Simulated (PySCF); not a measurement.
## Diatomics of Se with the halogens

PBE0 with triple-zeta basis sets in PySCF, for the lowest determinant that a PBE0 search found; no spin–orbit coupling. De refers to high-spin ground-configuration atoms. A positive dipole means M(−)Se(+).

```tsv
M	basis	state (unpaired electrons)	Re (Å)	ωe (cm⁻¹)	De (eV)	μ (D)
F	def2-TZVPP	doublet (π ↑)	1.738	708	3.42	1.43
Cl	def2-TZVPP	doublet (π ↑)	2.120	458	2.85	0.61
Br	def2-TZVPP	doublet (π ↑)	2.265	334	2.56	0.22
I	def2-TZVPP	doublet (π ↑)	2.442	279	2.33	-0.52
At	def2-TZVPP	doublet (π ↑)	2.532	247	2.18	-1.12
```

(1) By what factor does the bond length vary along the series?

Down a group the atoms grow and get heavier, so bonds lengthen and wavenumbers fall; this series shows no clear exception.

Spin–orbit coupling is left out, which matters for elements this heavy, above all for dissociation energies. States were picked by a PBE0 search and need not be the measured ground states.

Results:

(1) At PBE0 it runs from 1.738 Å (SeF) to 2.532 Å (AtSe), a factor of 1.46.
